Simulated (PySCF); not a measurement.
Towards the basis-set limit for At₂

State: singlet, closed shell. De refers to At + At. RHF-based CCSD(T) in PySCF 2.14 with At cc-pVTZ-PP with ECP60 and At cc-pVQZ-PP with ECP60 (frozen core orbitals: 18; scalar-relativistic core potentials). Correlation energies are extrapolated as n⁻³ (n = 3, 4), Hartree–Fock as (n+1)·exp(−9√n).

```csv
Level,Re (Å),ωe (cm⁻¹),ωexe (cm⁻¹),αe (cm⁻¹),De (eV)
CCSD(T)/TZ,2.8839,153.4,0.307,4.25e-05,1.563
CCSD(T)/QZ,2.8667,157.1,0.295,4.12e-05,1.715
HF/CBS,2.8390,169.3,0.217,3.42e-05,0.474
MP2/CBS,2.8385,167.1,0.252,3.71e-05,1.883
CCSD/CBS,2.8503,163.0,0.265,3.85e-05,1.652
CCSD(T)/CBS,2.8587,159.3,0.291,4.06e-05,1.813
```

How much is left between CCSD(T)/QZ and the basis-set limit, and how much do the triples give at the limit?

CCSD(T)/CBS less CCSD(T)/QZ: -8.0 mÅ in Re, +2.2 cm⁻¹ in ωe and +0.098 eV in De. CCSD(T)/CBS less CCSD/CBS: +8.4 mÅ in Re, -3.7 cm⁻¹ in ωe and +0.161 eV in De.

The T1 diagnostic is 0.008. The open-shell atoms are computed with UHF. Spin–orbit coupling, excitations beyond (T) and corrections to the Born–Oppenheimer picture are left out, and spin–orbit coupling matters for open p, d or f shells this heavy.

The whole job (state search and all basis sets along the bond) took about 2.6 min on 4 threads of Arm Neoverse V2 (shared host), peak memory 3.6 GiB.
